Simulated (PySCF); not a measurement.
PySCF input (BLYP/def2-TZVPD):

```python
from pyscf import gto, scf, dft

mol = gto.M(
    atom='''
    Sn    0.00000000    0.00000000    0.00000000
    ''',
    basis='def2-tzvpd',
    ecp='def2-tzvp',
    charge=0,
    spin=2,
    symmetry='D2h',
    verbose=4,
)

mf = dft.UKS(mol, xc='blyp').density_fit(auxbasis='def2-universal-jkfit')
mf.grids.level = 3
mf.conv_tol = 1e-9
mf.max_cycle = 100
mf.max_memory = 1500
mf.kernel()
if not mf.converged:
    mf = mf.newton()
    mf.kernel(mf.make_rdm1())
mf.analyze()
```

Output:

```
PySCF version 2.14.0

[INPUT] verbose = 4
[INPUT] num. atoms = 1
[INPUT] num. electrons = 22
[INPUT] charge = 0
[INPUT] spin (= nelec alpha-beta = 2S) = 2
[INPUT] symmetry D2h subgroup None
[INPUT] Mole.unit = angstrom
[INPUT] Symbol           X                Y                Z      unit          X                Y                Z       unit  Magmom
[INPUT]  1 Sn     0.000000000000   0.000000000000   0.000000000000 AA    0.000000000000   0.000000000000   0.000000000000 Bohr   0.0

nuclear repulsion = 0
point group symmetry = SO3, use subgroup D2h
symmetry origin: [0. 0. 0.]
symmetry axis x: [1. 0. 0.]
symmetry axis y: [0. 1. 0.]
symmetry axis z: [0. 0. 1.]
num. orbitals of irrep Ag = 15
num. orbitals of irrep B1g = 4
num. orbitals of irrep B2g = 4
num. orbitals of irrep B3g = 4
num. orbitals of irrep Au = 2
num. orbitals of irrep B1u = 9
num. orbitals of irrep B2u = 9
num. orbitals of irrep B3u = 9
number of shells = 18
number of NR pGTOs = 97
number of NR cGTOs = 56
basis = def2-tzvpd
ecp = def2-tzvp

******** <class 'pyscf.df.df_jk.DFSymAdaptedUKS'> ********
method = DFSymAdaptedUKS
initial guess = minao
damping factor = 0
level_shift factor = 0
DIIS = <class 'pyscf.scf.diis.CDIIS'>
diis_start_cycle = 1
diis_space = 8
diis_damp = 0
SCF conv_tol = 1e-09
SCF conv_tol_grad = None
SCF max_cycles = 100
direct_scf = False
number electrons alpha = 12  beta = 10
XC library pyscf.dft.libxc version 7.1.2
    S. Lehtola, C. Steigemann, M. J. T. Oliveira, and M. A. L. Marques,  SoftwareX 7, 1–5 (2018)
XC functionals = blyp
    A. D. Becke,  Phys. Rev. A 38, 3098 (1988)
    C. Lee, W. Yang, and R. G. Parr,  Phys. Rev. B 37, 785 (1988)
    B. Miehlich, A. Savin, H. Stoll, and H. Preuss,  Chem. Phys. Lett. 157, 200 (1989)
radial grids:
    Treutler-Ahlrichs [JCP 102, 346 (1995); DOI:10.1063/1.469408] (M4) radial grids

becke partition: Becke, JCP 88, 2547 (1988); DOI:10.1063/1.454033
pruning grids: <function nwchem_prune>
grids dens level: 3
symmetrized grids: D2h
atomic radii adjust function: <function treutler_atomic_radii_adjust>
[...]

WARN: HOMO -0.14126298934184403 > LUMO -0.14177318847727147 was found in the canonicalized orbitals.

converged SCF energy = -214.206172181934  <S^2> = 2.0011886  2S+1 = 3.0007923
**** SCF Summaries ****
Total Energy =                        -214.206172181933852
Nuclear Repulsion Energy =               0.000000000000000
One-electron Energy =                 -376.039394306725228
Two-electron Energy =                  161.833222124791376
Two-electron Coulomb Energy =          179.783184840444392
DFT Exchange-Correlation Energy =      -17.949962715653022
[...]
Wave-function symmetry = B1g
alpha occupancy for each irrep:     Ag  B1g  B2g  B3g   Au  B1u  B2u  B3u
                                     4    1    1    1    0    1    2    2
beta  occupancy for each irrep:     Ag  B1g  B2g  B3g   Au  B1u  B2u  B3u
                                     4    1    1    1    0    1    1    1
**** MO energy ****
alpha MO #1 (Ag #1), energy= -4.89638764540909 occ= 1
alpha MO #2 (B1u #1), energy= -3.28155166642572 occ= 1
alpha MO #3 (B3u #1), energy= -3.27030481025769 occ= 1
alpha MO #4 (B2u #1), energy= -3.27030457489286 occ= 1
alpha MO #5 (Ag #2), energy= -0.939468769183938 occ= 1
alpha MO #6 (B2g #1), energy= -0.936578321170594 occ= 1
alpha MO #7 (B3g #1), energy= -0.936578087619339 occ= 1
alpha MO #8 (Ag #3), energy= -0.927233958915948 occ= 1
alpha MO #9 (B1g #1), energy= -0.927233957577139 occ= 1
alpha MO #10 (Ag #4), energy= -0.396134891056756 occ= 1
alpha MO #11 (B3u #2), energy= -0.141263449539221 occ= 1
alpha MO #12 (B2u #2), energy= -0.141262989341844 occ= 1
alpha MO #13 (B1u #2), energy= -0.141773188477271 occ= 0
alpha MO #14 (Ag #5), energy= -0.00360924227101618 occ= 0
alpha MO #15 (B2g #2), energy= 0.0490999290565349 occ= 0
alpha MO #16 (B3g #2), energy= 0.0491001205199078 occ= 0
alpha MO #17 (Ag #6), energy= 0.0492729442241864 occ= 0
alpha MO #18 (B1g #2), energy= 0.0492730170808755 occ= 0
alpha MO #19 (Ag #7), energy= 0.0544121059040718 occ= 0
alpha MO #20 (B3u #3), energy= 0.0885049336044048 occ= 0
alpha MO #21 (B2u #3), energy= 0.0885052475215527 occ= 0
alpha MO #22 (B1u #3), energy= 0.0899278285569336 occ= 0
alpha MO #23 (B2g #3), energy= 0.244449104250259 occ= 0
alpha MO #24 (B3g #3), energy= 0.244449341971747 occ= 0
alpha MO #25 (Ag #8), energy= 0.245224981169174 occ= 0
alpha MO #26 (B1g #3), energy= 0.245225046120613 occ= 0
alpha MO #27 (Ag #9), energy= 0.24917150521147 occ= 0
alpha MO #28 (Ag #10), energy= 0.286644497184931 occ= 0
alpha MO #29 (B1u #4), energy= 0.648090880166344 occ= 0
alpha MO #30 (B3u #4), energy= 0.652666220117057 occ= 0
alpha MO #31 (B2u #4), energy= 0.652666647428324 occ= 0
alpha MO #32 (B1u #5), energy= 0.6796183062456 occ= 0
alpha MO #33 (Au #1), energy= 0.679618308337689 occ= 0
alpha MO #34 (B3u #5), energy= 0.680706452364037 occ= 0
alpha MO #35 (B2u #5), energy= 0.680706785410652 occ= 0
alpha MO #36 (B1u #6), energy= 0.682510127449134 occ= 0
alpha MO #37 (B2u #6), energy= 0.683194737490577 occ= 0
alpha MO #38 (B3u #6), energy= 0.68319473749054 occ= 0
alpha MO #39 (B2g #4), energy= 1.11912869805808 occ= 0
alpha MO #40 (B3g #4), energy= 1.11912901830718 occ= 0
alpha MO #41 (Ag #11), energy= 1.12007978456499 occ= 0
alpha MO #42 (Ag #12), energy= 1.1243424551684 occ= 0
alpha MO #43 (B1g #4), energy= 1.12434246603256 occ= 0
alpha MO #44 (B1u #7), energy= 2.17965946914358 occ= 0
alpha MO #45 (B3u #7), energy= 2.18067211263206 occ= 0
alpha MO #46 (B2u #7), energy= 2.18067241669134 occ= 0
alpha MO #47 (Au #2), energy= 2.18488564118175 occ= 0
alpha MO #48 (B1u #8), energy= 2.18488564076899 occ= 0
alpha MO #49 (B2u #8), energy= 2.19353279737479 occ= 0
alpha MO #50 (B3u #8), energy= 2.19353279737495 occ= 0
alpha MO #51 (Ag #13), energy= 2.88786442579538 occ= 0
alpha MO #52 (Ag #14), energy= 35.8506752667322 occ= 0
alpha MO #53 (B1u #9), energy= 36.5961492893686 occ= 0
alpha MO #54 (B3u #9), energy= 36.5989017913851 occ= 0
alpha MO #55 (B2u #9), energy= 36.5989018380226 occ= 0
alpha MO #56 (Ag #15), energy= 112.515507034094 occ= 0
beta  MO #1 (Ag #1), energy= -4.89373158833741 occ= 1
beta  MO #2 (B1u #1), energy= -3.28074445026233 occ= 1
beta  MO #3 (B3u #1), energy= -3.26668410186543 occ= 1
beta  MO #4 (B2u #1), energy= -3.266683840885 occ= 1
beta  MO #5 (Ag #2), energy= -0.93647520717593 occ= 1
beta  MO #6 (B2g #1), energy= -0.932119783495043 occ= 1
beta  MO #7 (B3g #1), energy= -0.932119564659637 occ= 1
beta  MO #8 (Ag #3), energy= -0.919591392121396 occ= 1
beta  MO #9 (B1g #1), energy= -0.919591386710733 occ= 1
beta  MO #10 (Ag #4), energy= -0.364481519415631 occ= 1
beta  MO #11 (B1u #2), energy= -0.127191216195197 occ= 0
beta  MO #12 (B3u #2), energy= -0.10092372126216 occ= 0
beta  MO #13 (B2u #2), energy= -0.100923681127418 occ= 0
beta  MO #14 (Ag #5), energy= 0.00605747443680053 occ= 0
beta  MO #15 (Ag #6), energy= 0.059893948660194 occ= 0
beta  MO #16 (B3g #2), energy= 0.0603756473105412 occ= 0
beta  MO #17 (B2g #2), energy= 0.0603757970950422 occ= 0
beta  MO #18 (Ag #7), energy= 0.0674736663649225 occ= 0
beta  MO #19 (B1g #2), energy= 0.0674736659204258 occ= 0
beta  MO #20 (B1u #3), energy= 0.0951418680707415 occ= 0
beta  MO #21 (B2u #3), energy= 0.10730206870201 occ= 0
beta  MO #22 (B3u #3), energy= 0.107302249576625 occ= 0
beta  MO #23 (Ag #8), energy= 0.262456238863714 occ= 0
beta  MO #24 (B3g #3), energy= 0.267730504274107 occ= 0
beta  MO #25 (B2g #3), energy= 0.267730516737886 occ= 0
beta  MO #26 (Ag #9), energy= 0.282464525665468 occ= 0
beta  MO #27 (B1g #3), energy= 0.282464529227251 occ= 0
beta  MO #28 (Ag #10), energy= 0.308059216120205 occ= 0
beta  MO #29 (B1u #4), energy= 0.658413948694204 occ= 0
beta  MO #30 (B3u #4), energy= 0.680863023965984 occ= 0
beta  MO #31 (B2u #4), energy= 0.680863139173663 occ= 0
beta  MO #32 (B1u #5), energy= 0.705742852539587 occ= 0
beta  MO #33 (B3u #5), energy= 0.709377414928599 occ= 0
beta  MO #34 (B2u #5), energy= 0.709377545887216 occ= 0
beta  MO #35 (B1u #6), energy= 0.719493155629997 occ= 0
beta  MO #36 (Au #1), energy= 0.719493161174598 occ= 0
beta  MO #37 (B2u #6), energy= 0.737204219072938 occ= 0
beta  MO #38 (B3u #6), energy= 0.737204219072895 occ= 0
beta  MO #39 (Ag #11), energy= 1.13444265107441 occ= 0
beta  MO #40 (B2g #4), energy= 1.14028280401382 occ= 0
beta  MO #41 (B3g #4), energy= 1.14028295853481 occ= 0
beta  MO #42 (Ag #12), energy= 1.15897332822313 occ= 0
beta  MO #43 (B1g #4), energy= 1.15897333520631 occ= 0
beta  MO #44 (B1u #7), energy= 2.18756582374572 occ= 0
beta  MO #45 (B3u #7), energy= 2.19027616481015 occ= 0
beta  MO #46 (B2u #7), energy= 2.19027640156484 occ= 0
```
